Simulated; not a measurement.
Neutral nobelium, configuration [Rn] 5f14 6d1 7p1 (not the ground configuration).

All-electron calculation, scalar-relativistic Kohn-Sham, PBE, spin-unpolarised, spherical densities, point nucleus. Program: a radial shooting solver on a logarithmic mesh with Libxc functionals.

Energy parts (eV):
part                       energy
total                  -995725.09
kinetic                1239375.77
electron-nucleus      -2584325.97
Hartree                 364795.69
exchange-correlation    -15570.58

Orbitals (lengths in bohr, moments of r in powers of bohr):
orbital  occ.  eigenvalue (eV)   <1/r>
1s          2        -150477.3   151.4
2s          2        -29316.79   35.68
2p          6        -23255.16   27.63
3s          2        -7633.769   12.96
3p          6        -5992.210   10.75
3d         10        -4808.716   9.832
4s          2        -2054.990   5.674
4p          6        -1522.272   4.814
4d         10        -1071.169   4.337
4f         14        -620.8685   3.996
5s          2        -475.7813   2.636
5p          6        -304.2789   2.217
5d         10        -148.4411   1.864
6s          2         -65.9384   1.107
6p          6         -27.5594  0.8263
5f         14          -7.7082   1.280
7p          1          -1.7605  0.2080
6d          1          -1.5659  0.3592

The highest occupied level is 6d at -1.566 eV. Summed over all electrons, <r^2> = 110.2 bohr^2, which gives a Langevin (diamagnetic) susceptibility term of -87.3 x 10^-6 cm^3/mol.

Run time: the run behind this took 0.32 s of wall time on one thread of Arm Neoverse N1. The host was shared, so the time is rough.
